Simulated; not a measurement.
Stepwise reaction of `COB(N)N` with hydrogen fluoride, as a gas-phase model of exchange steps in deposition or etching. ΔE in kJ/mol.

Isolated molecules relaxed with PBE0-D4/def2-TZVP; ΔE leaves out vibrations. CBS: MP2 limit from def2 TZ/QZ plus the TZ coupled-cluster correction, frozen cores. This one scheme is used for every species. DFT in def2-TZVPP. B3LYP here is the variant with VWN-RPA as its local correlation; programs differ in this. One conformer a species, not always the lowest.

```csv
step,reaction,PBE-D4,B3LYP-D4,ωB97M-V,CCSD(T)/CBS
1,`COB(N)N` + H–F → `COB(N)F` + NH₃,-61.0,-66.2,-65.4,-59.8
2,`COB(N)F` + H–F → `COB(F)F` + NH₃,-37.2,-40.6,-40.3,-36.9
```

By hand: ΔE of the 2 steps together at CCSD(T)/CBS.

(-59.8) + (-36.9) = -96.7 kJ/mol, or -48.3 kJ/mol a step.

In ΔE each step is higher than the one before. All are downhill at CCSD(T)/CBS. PBE-D4 differs from CCSD(T)/CBS by -1.2 to -0.3 kJ/mol a step. Isolated molecules leave out the surface, adducts and barriers. Largest T1 diagnostic: 0.012.

Wall-clock times of runs on species here (2 to 12 atoms): PBE-D4/def2-TZVPP single point (5 runs), 0.2 to 3.9 s each; PBE0-D4/def2-TZVP vibrational analysis (4 runs), 1.2 s to 1.9 min each. They ran on 2 to 4 threads of AMD EPYC 7R13 or Arm Neoverse V2 (where recorded). Some hosts were shared with other jobs. The program was a development build.
